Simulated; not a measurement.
The numbers below are computed, except where a source is named.
All-electron atom: Np73+ in [Ar] 3d1 5f1 (not the ground configuration). Code: a radial shooting solver on a logarithmic mesh with Libxc functionals. Model: scalar-relativistic Kohn-Sham, BLYP, spin-polarised, spherical densities, finite nucleus; open shells are filled with parallel spins first (spin-orbit coupling, left out, can overturn this in heavy ions); Fermi nuclear charge, rms radius 5.7436 fm.

Unscreened Slater integrals over Kohn-Sham orbitals (cm^-1). They are taken over the spin-up orbitals.

integral,value
"F0(5f,5f)",478110
"F2(5f,5f)",244600
"F4(5f,5f)",168320
"F6(5f,5f)",128810
"F0(5f,3d)",651270
"F2(5f,3d)",170790
"F4(5f,3d)",92159
"G1(5f,3d)",146520
"G3(5f,3d)",94774
"G5(5f,3d)",68242
"F0(5f,3p)",640680
"F2(5f,3p)",181790
"G2(5f,3p)",120650
"G4(5f,3p)",86641
"F0(5f,3s)",642620
"G3(5f,3s)",103610
"F0(3d,3d)",1584900
"F2(3d,3d)",821910
"F4(3d,3d)",532410
"F0(3d,3p)",1472400
"F2(3d,3p)",705110
"G1(3d,3p)",744530
"G3(3d,3p)",501550
"F0(3d,3s)",1484300
"G2(3d,3s)",608830
"F0(3p,3p)",1409800
"F2(3p,3p)",700500
"F0(3p,3s)",1416400
"G1(3p,3s)",921340
"F0(3s,3s)",1426500

Derived for the open shells (J is the average intra-shell exchange parameter used in DFT+U). 3d: Racah B = F2/49 - 5 F4/441 = 10740 cm^-1, C = 35 F4/441 = 42250 cm^-1, C/B = 3.94, F4/F2 = 0.648, J = (F2 + F4)/14 = 96740 cm^-1. 5f: F4/F2 = 0.688, F6/F2 = 0.527, J = (286 F2 + 195 F4 + 250 F6)/6435 = 20980 cm^-1.

Cost: the calculation behind this needed 0.19 s of wall time on one thread (processor not recorded).
